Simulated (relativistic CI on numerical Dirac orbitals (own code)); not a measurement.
## Calculated levels, Cn CV

Method of calculation: Dirac-Coulomb-Breit CI, KLI orbitals optimised for each configuration, a model potential for QED, unscaled Slater integrals (own radial code, finite nucleus).

Configuration list (outside the closed core 1s2): 2s2 2p4, 2s 2p5, 2p6, 2s2 2p3 3s, 2s2 2p3 3p, 2s2 2p3 3d, 2p5 3s, 2s 2p4 3s, 2p5 3p, 2p5 3d, 2s2 2p3 4s, 2s 2p4 3p, 2s2 2p3 4p, 2s2 2p2 3s2, 2s2 2p3 4d, 2s2 2p3 4f. Levels of other configurations are missing.

The lowest level is 2s2 2p4 3P_2, with 67 % of that term; Hund's rules for 2s2 2p4 give 3P with J = 2, in agreement.

```tsv
No.	Configuration	Term	J	E (Ry)	%	Next component (%)
1	2s2 2p4	3P	2	0.00	67	33 1D
2	2s2 2p4	1S	0	8.72	66	34 3P
3	2s2 2p4	3P	1	816.88	100	
4	2s2 2p4	1D	2	817.56	67	33 3P
5	2s 2p5	3P°	2	871.52	100	
6	2s 2p5	1P°	1	883.67	66	34 3P°
7	2p3(2P°) 3s	3P°	2	1377.81	50	23 5S°
8	2p3(2P°) 3s	1P°	1	1379.09	33	28 3D°
9	2p3(2P°) 3p	3D	2	1394.36	26	22 1D
10	2p3(2P°) 3p	3P	1	1394.57	33	19 5P
11	2p3(2P°) 3p	3D	3	1630.88	52	23 5P
12	2p3(4S°) 3p	3P	1	1631.09	34	29 1P
13	2p3(2P°) 3p	3P	2	1635.02	46	22 1D
14	2p3(2D°) 3p	3P	0	1638.82	67	33 1S
15	2s2 2p4	3P	0	1644.54	66	33 1S
16	2p3(2P°) 3d	3D°	2	1645.36	33	28 3F°
17	2p3(2P°) 3d	3F°	3	1646.07	27	24 1F°
18	2p3(2P°) 3d	3D°	1	1646.86	37	27 3P°
19	2p3(2P°) 3d	3P°	0	1648.14	66	23 5D°
20	2p3(2P°) 3d	3F°	4	1690.80	52	23 5D°
21	2p3(4S°) 3d	3D°	2	1692.33	33	28 3P°
22	2s 2p5	3P°	0	1692.89	100	
23	2p3(2P°) 3d	3D°	3	1693.89	49	20 1F°
24	2s 2p5	3P°	1	1695.86	65	34 1P°
25	2p3(2P°) 3d	1P°	1	1695.94	31	29 3D°
26	2p6	1S	0	1761.38	99	
27	2p3(2P°) 4s	3P°	2	2107.64	50	23 5S°
28	2p3(2P°) 4s	1P°	1	2108.06	33	28 3D°
29	2p3(2P°) 4p	3D	2	2114.22	26	22 1D
30	2p3(2P°) 4p	3P	1	2114.32	33	19 5P
31	2p3(4S°) 3s	5S°	2	2194.31	54	36 3D°
32	2p3(2D°) 3s	3D°	3	2195.14	100	
33	2p3(4S°) 3s	3S°	1	2195.93	56	44 3D°
34	2p3(2D°) 3s	1D°	2	2196.70	69	30 3D°
35	2p3(2P°) 3s	3P°	0	2204.21	100	
36	2p3(2P°) 3s	3P°	1	2204.27	67	33 1P°
37	2p3(4S°) 3p	5P	1	2209.77	45	21 3D
38	2p3(2D°) 3p	3F	2	2209.92	32	27 3P
39	2p3(2D°) 3p	3F	3	2210.32	42	32 1F
40	2p3(2P°) 4p	3D	3	2211.04	49	22 5P
41	2p3(4S°) 4p	3P	1	2211.09	32	28 1P
42	2p3(2P°) 4p	3P	2	2211.45	40	19 1D
43	2p3(2D°) 4p	3P	0	2213.29	65	32 1S
44	2p3(2P°) 4d	3D°	2	2216.45	33	28 3F°
45	2p3(2P°) 4d	3F°	3	2216.71	27	24 1F°
```

Energies count from the lowest computed level; ° marks odd parity. Percentages are summed over parent terms; the parents shown are those of the largest component, closed shells are left out there.

The mean weight of the leading LS term, summed over parents, in these 45 levels is 54 %, and that of the leading jj configuration (from the same eigenvectors) 99 %, so jj coupling describes them better and the LS labels are nominal.

At this charge energies of transitions that change n are usually good to better than 1 %, and those within a shell (Δn = 0) to a few per cent.

LS names give the leading component of a level, which can be under half, so a name can repeat, a term be missing and a line seem to break the LS rules.

Time and hardware: the run behind this took 1.1 s of wall time on one thread (processor not recorded).
